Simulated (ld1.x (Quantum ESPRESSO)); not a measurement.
## Cutoff test, Pb (Z = 82), TM

* Element: Pb (Z = 82)
* Generator: ld1.x (Quantum ESPRESSO) 7.5
* Type: norm-conserving Troullier–Martins (Kleinman–Bylander form)
* Functional: PW91
* Relativity: fully relativistic
* Frozen core: [Xe] 4f14
* Valence charge: 14
* Reference configuration: 5d10 6s1 6p3
* Partial waves: 6s (bound): rc 1.95 bohr; 6p (bound): rc 1.85 bohr; 5d (bound): rc 1.65 bohr; 5f channel at -0.05 Ry: rc 1.50 bohr
* Local potential: all-electron potential smoothed inside 1.60 bohr (lloc = -2)
* Core correction: Bessel-smoothed model core, default radius (core density twice the valence density)

Open shells are filled in proportion to 2j + 1 (rel_dist='average').

The pseudo-atom Hamiltonian at the reference potential is diagonalised in spherical Bessel functions j_l(qr) that vanish at 20 bohr, with q² up to the cutoff. All-electron valence levels (Ry): 6s -0.9662, 6p1/2 -0.4012, 6p3/2 -0.2817, 5d3/2 -1.7894, 5d5/2 -1.5978.

Problem. How do the lowest levels (Ry) of each channel move with the cutoff, and are there ghosts?

Solution.

| cutoff (Ry) | s #1 | s #2 | p1/2 #1 | p3/2 #1 | d3/2 #1 | d3/2 #2 | d5/2 #1 | f5/2 #1 | f5/2 #2 | f7/2 #1 | Σ f·Δε (mRy) |
| --- | --- | --- | --- | --- | --- | --- | --- | --- | --- | --- | --- |
| 8 | -0.9442 | -0.0567 | -0.3843 | -0.2377 | -0.2583 | 0.0554 | -0.2529 | 0.1087 | 0.2146 | 0.1087 | 14320.6 |
| 12 | -0.9613 | -0.0591 | -0.3905 | -0.2460 | -0.6265 | 0.0488 | -0.6049 | 0.1087 | 0.2145 | 0.1087 | 10695.5 |
| 18 | -0.9643 | -0.6371 | -0.3915 | -0.2482 | -1.1450 | 0.0445 | -1.0788 | 0.1087 | 0.2145 | 0.1087 | 5769.8 |
| 21 | -0.9644 | -0.7722 | -0.3931 | -0.2532 | -1.3249 | 0.0433 | -1.2352 | 0.1087 | 0.2145 | 0.1087 | 4100.5 |
| 30 | -0.9657 | -0.8718 | -0.3997 | -0.2752 | -1.6334 | 0.0416 | -1.4876 | 0.1087 | 0.2145 | 0.1087 | 1299.6 |
| 40 | -0.9659 | -0.8753 | -0.4004 | -0.2804 | -1.7668 | 0.0409 | -1.5845 | 0.1087 | 0.2145 | 0.1087 | 173.9 |
| 50 | -0.9661 | -0.8791 | -0.4008 | -0.2807 | -1.7872 | 0.0408 | -1.5968 | 0.1087 | 0.2145 | 0.1087 | 17.4 |
| 60 | -0.9662 | -0.8801 | -0.4011 | -0.2808 | -1.7891 | 0.0408 | -1.5976 | 0.1087 | 0.2145 | 0.1087 | 4.0 |
| 70 | -0.9662 | -0.8802 | -0.4011 | -0.2811 | -1.7892 | 0.0408 | -1.5976 | 0.1087 | 0.2145 | 0.1087 | 2.8 |
| 90 | -0.9662 | -0.8802 | -0.4012 | -0.2815 | -1.7893 | 0.0408 | -1.5977 | 0.1087 | 0.2145 | 0.1087 | 0.9 |
| 110 | -0.9662 | -0.8802 | -0.4012 | -0.2816 | -1.7894 | 0.0408 | -1.5978 | 0.1087 | 0.2145 | 0.1087 | 0.3 |
| 400 | -0.9662 | -0.8802 | -0.4012 | -0.2817 | -1.7894 | 0.0408 | -1.5978 | 0.1087 | 0.2145 | 0.1087 | 0.0 |

Result: ghost state, extra bound levels that the all-electron valence spectrum of the same l lacks: s at -12.0 eV (a true bound ghost makes a file unfit for plane-wave use); 10 mRy is reached at 55 Ry and 1 mRy at 90 Ry.

3 of 7 tests not solved or not reliable.

Timing: the run behind this took 5.4 s of wall time on one thread (processor not recorded).
